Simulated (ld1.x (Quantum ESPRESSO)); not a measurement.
## Ta (Z = 73): ultrasoft pseudisation with PBE, scalar-relativistic reference atom.

The input file (ld1.x (Quantum ESPRESSO) 7.5):

```
&input
   title='Ta', zed=73., rel=1, dft='PBE', iswitch=3,
   config='[Xe] 4f14 5d3 6s2 6p0',
   nld=3, rlderiv=4.60, eminld=-2.0, emaxld=5.0, deld=0.02
 /
 &inputp
   pseudotype=3, tm=.true., lloc=-1, rcloc=2.85,
   nlcc=.false.,
   file_pseudopw='Ta.UPF', file_wfcaegen='ae.wfc', file_wfcncgen='nc.wfc', file_beta='beta', file_chi='chi', file_wfcusgen='us.wfc'
 /
6
6S  1  0   2.00   0.00  2.55  3.35  0.0
6S  1  0   0.00   0.30  2.55  3.35  0.0
6P  2  1   0.00   0.00  3.45  4.25  0.0
6P  2  1   0.00   0.45  3.45  4.25  0.0
5D  3  2   3.00   0.00  2.30  3.10  0.0
5D  3  2   0.00   0.05  2.30  3.10  0.0
 &test
   configts(1)='5d3 6s2 6p0'
 /
```

Command:

```bash
ld1.x < Ta.in > Ta.out
```

Resulting log (shortened: banner, matrices, multipoles, cross overlaps and the repeated all-electron block are left out):

```
Program LD1 v.7.5
     --------------------------- All-electron run ----------------------------

     Ta
     scalar relativistic calculation

     atomic number is 73.00
     dft =PBE   lsd =0 sic =0 latt =0  beta=0.20 tr2=1.0E-14
     Exchange-correlation= PBE
                           (   1   4   3   4   0   0   0)
     mesh =1273 r(mesh) = 100.43799 a.u. xmin = -7.00 dx = 0.01250
     1 Ry =  13.60569312 eV, c = 137.03599908

     n l     nl                  e(Ry)          e(Ha)          e(eV)
     1 0     1S 1( 2.00)     -4951.7605     -2475.8802    -67372.1337
     2 0     2S 1( 2.00)      -850.7551      -425.3776    -11575.1131
     2 1     2P 1( 6.00)      -745.4767      -372.7383    -10142.7271
     3 0     3S 1( 2.00)      -194.8940       -97.4470     -2651.6676
     3 1     3P 1( 6.00)      -163.5864       -81.7932     -2225.7059
     4 0     4S 1( 2.00)       -39.7359       -19.8680      -540.6347
     4 1     4P 1( 6.00)       -29.4680       -14.7340      -400.9329
     3 2     3D 1(10.00)      -127.0809       -63.5405     -1729.0238
     5 0     5S 1( 2.00)        -5.3656        -2.6828       -73.0021
     5 1     5P 1( 6.00)        -2.8957        -1.4479       -39.3986
     4 2     4D 1(10.00)       -16.3309        -8.1655      -222.1936
     4 3     4F 1(14.00)        -1.8157        -0.9079       -24.7045
     5 2     5D 1( 3.00)        -0.2639        -0.1320        -3.5906
     6 0     6S 1( 2.00)        -0.4000        -0.2000        -5.4422
     6 1     6P 1( 0.00)        -0.1023        -0.0511        -1.3912

     final scf error:  3.6E-15 reached in  29 iterations

     Etot =  -31209.127621 Ry,  -15604.563811 Ha, -424621.813051 eV

     Ekin =   34296.311234 Ry,   17148.155617 Ha,  466625.085897 eV
     Encl =  -77083.937462 Ry,  -38541.968731 Ha,-1048780.397823 eV
     Eh   =   12208.679052 Ry,    6104.339526 Ha,  166107.540617 eV
     Exc  =    -630.180445 Ry,    -315.090222 Ha,   -8574.041741 eV

     normalization and overlap integrals

     s(1S/1S) =  1.000000  <r> =   0.0187  <r2> =    0.0005  r(max) =   0.0116
     s(2S/2S) =  1.000000  <r> =   0.0789  <r2> =    0.0074  r(max) =   0.0670
     s(2P/2P) =  1.000000  <r> =   0.0706  <r2> =    0.0061  r(max) =   0.0549
     s(3S/3S) =  1.000000  <r> =   0.2048  <r2> =    0.0479  r(max) =   0.1891
     s(3P/3P) =  1.000000  <r> =   0.2049  <r2> =    0.0487  r(max) =   0.1868
     s(4S/4S) =  1.000000  <r> =   0.4587  <r2> =    0.2376  r(max) =   0.4262
     s(4P/4P) =  1.000000  <r> =   0.4877  <r2> =    0.2706  r(max) =   0.4480
     s(3D/3D) =  1.000000  <r> =   0.1856  <r2> =    0.0404  r(max) =   0.1529
     s(5S/5S) =  1.000000  <r> =   1.1000  <r2> =    1.3609  r(max) =   0.9847
     s(5P/5P) =  1.000000  <r> =   1.2940  <r2> =    1.9028  r(max) =   1.1298
     s(4D/4D) =  1.000000  <r> =   0.5231  <r2> =    0.3173  r(max) =   0.4593
     s(4F/4F) =  1.000000  <r> =   0.6395  <r2> =    0.5210  r(max) =   0.4424
     s(5D/5D) =  1.000000  <r> =   2.2575  <r2> =    6.3202  r(max) =   1.5833
     s(6S/6S) =  1.000000  <r> =   3.2994  <r2> =   12.4368  r(max) =   2.7789
     s(6P/6P) =  1.000000  <r> =   4.9596  <r2> =   28.8401  r(max) =   3.8944

     ------------------------ End of All-electron run ------------------------

     --------------------- Generating US pseudopotential ---------------------

      Generating local potential from pseudized AE potential:
      Matching radius rcloc =   2.8500

      Local pseudo, rcloc= 2.885 Estimated cut-off energy=     2.94 Ry

      Wfc   6S  rcut= 2.546  Using Troullier-Martins method
      Wfc-us  6S rcutus= 3.352  Estimated cut-off energy=     4.22 Ry

      Wfc   6S  rcut= 2.546  Using Troullier-Martins method
      Wfc-us  6S rcutus= 3.352  Estimated cut-off energy=     6.12 Ry

      Wfc   6P  rcut= 3.437  Using Troullier-Martins method
      Wfc-us  6P rcutus= 4.198  Estimated cut-off energy=     4.31 Ry

      Wfc   6P  rcut= 3.437  Using Troullier-Martins method
      Wfc-us  6P rcutus= 4.198  Estimated cut-off energy=     5.99 Ry

      Wfc   5D  rcut= 2.304  Using Troullier-Martins method
      Wfc-us  5D rcutus= 3.110  Estimated cut-off energy=    12.10 Ry

      Wfc   5D  rcut= 2.304  Using Troullier-Martins method
      Wfc-us  5D rcutus= 3.110  Estimated cut-off energy=    16.46 Ry

     ------------------- End of pseudopotential generation -------------------

     Computing logarithmic derivative in   4.61038
     Message from routine run_pseudo:
     Warning: convergence not achieved
     Computing logarithmic derivative in   4.61038
     Computing the partial wave expansion
     R is outside the sphere for l=    0 j= 0.00
     R is outside the sphere for l=    0 j= 0.00
     R is outside the sphere for l=    1 j= 0.00
     R is outside the sphere for l=    1 j= 0.00
     R is outside the sphere for l=    2 j= 0.00
     R is outside the sphere for l=    2 j= 0.00

     ---------------------- Testing the pseudopotential ----------------------

     Ta
     scalar relativistic calculation

     atomic number is 73.00   valence charge is  5.00
     dft =PBE   lsd =0 sic =0 latt =0  beta=0.20 tr2=1.0E-14
     mesh =1273 r(mesh) = 100.43799 xmin = -7.00 dx = 0.01250

     n l     nl             e AE (Ry)        e PS (Ry)    De AE-PS (Ry)
     3 2     5D   1( 3.00)       -0.26390       -0.26390        0.00000
     1 0     6S   1( 2.00)       -0.40000       -0.40000        0.00000
     2 1     6P   1( 0.00)       -0.10225       -0.10225        0.00000

     eps = 3.3E-13  iter =201

     Etot =  -31209.127621 Ry,  -15604.563811 Ha, -424621.813051 eV
     Etotps =    -9.367900 Ry,      -4.683950 Ha,    -127.456766 eV

     Ekin =       3.944851 Ry,       1.972426 Ha,      53.672435 eV
     Encl =     -21.168921 Ry,     -10.584460 Ha,    -288.017842 eV
     Ehrt =       8.490463 Ry,       4.245232 Ha,     115.518638 eV
     Ecxc =      -2.432399 Ry,      -1.216200 Ha,     -33.094478 eV
     Epseu=       1.798106 Ry,       0.899053 Ha,      24.464482 eV

     ---------------------- End of pseudopotential test ----------------------
```

Generation and configuration tests took about 5.5 s on one core of a shared server CPU.
